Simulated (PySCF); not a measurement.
## Correlation energy of K (potassium, neutral)

[Ar] 4p1, 2P determinant (an excited configuration). All numbers are calculated (PySCF 2.14, scalar relativity by spin-free X2C-1e, in x2c-QZVPPall with one added diffuse shell each of s, p, d, f type (12s8p5d4f, 89 functions)). Frozen: [Ne]; 9 electrons correlated.

```json
{"level": "CCSD", "correlation energy (mhartree)": "-213.16"}
{"level": "(T)", "correlation energy (mhartree)": "-6.17"}
{"level": "CCSD(T)", "correlation energy (mhartree)": "-219.33"}
```

Diagnostics: T1 = 0.013, D1 = 0.0530, largest double amplitude 0.029.

Cost of the coupled-cluster step: roughly 50 core-seconds, for 9 correlated electrons.

Iterations:

```
CC2 = 0
CCSD nocc = (np.int64(5), np.int64(4)), nmo = (84, 84)
frozen orbitals [[0, 1, 2, 3, 4], [0, 1, 2, 3, 4]]
max_cycle = 100
direct = 0
conv_tol = 1e-08
conv_tol_normt = 1e-06
diis_space = 8
diis_start_cycle = 0
Init t2, MP2 energy = -0.192723435921626
Init E_corr(UCCSD) = -0.192723435952542
cycle = 1  E_corr(UCCSD) = -0.209247822226956  dE = -0.0165243863  norm(t1,t2) = 0.0342108
cycle = 2  E_corr(UCCSD) = -0.212207748721005  dE = -0.00295992649  norm(t1,t2) = 0.0138998
cycle = 3  E_corr(UCCSD) = -0.213510553904083  dE = -0.00130280518  norm(t1,t2) = 0.00814569
cycle = 4  E_corr(UCCSD) = -0.21316443698312  dE = 0.000346116921  norm(t1,t2) = 0.00227086
cycle = 5  E_corr(UCCSD) = -0.213143615360434  dE = 2.08216227e-05  norm(t1,t2) = 0.000394348
cycle = 6  E_corr(UCCSD) = -0.213155267137341  dE = -1.16517769e-05  norm(t1,t2) = 9.98879e-05
cycle = 7  E_corr(UCCSD) = -0.21315557324625  dE = -3.06108909e-07  norm(t1,t2) = 2.26692e-05
cycle = 8  E_corr(UCCSD) = -0.213155373114225  dE = 2.00132025e-07  norm(t1,t2) = 5.30434e-06
cycle = 9  E_corr(UCCSD) = -0.213155395092684  dE = -2.19784589e-08  norm(t1,t2) = 9.93702e-07
cycle = 10  E_corr(UCCSD) = -0.213155403139908  dE = -8.04722392e-09  norm(t1,t2) = 2.40206e-07
UCCSD converged
E(UCCSD) = -601.6249597163392  E_corr = -0.2131554031399079
UCCSD(T) correction = -0.00617231227014156
```

This basis was not built for core-valence correlation, so the inner-shell part is incomplete.
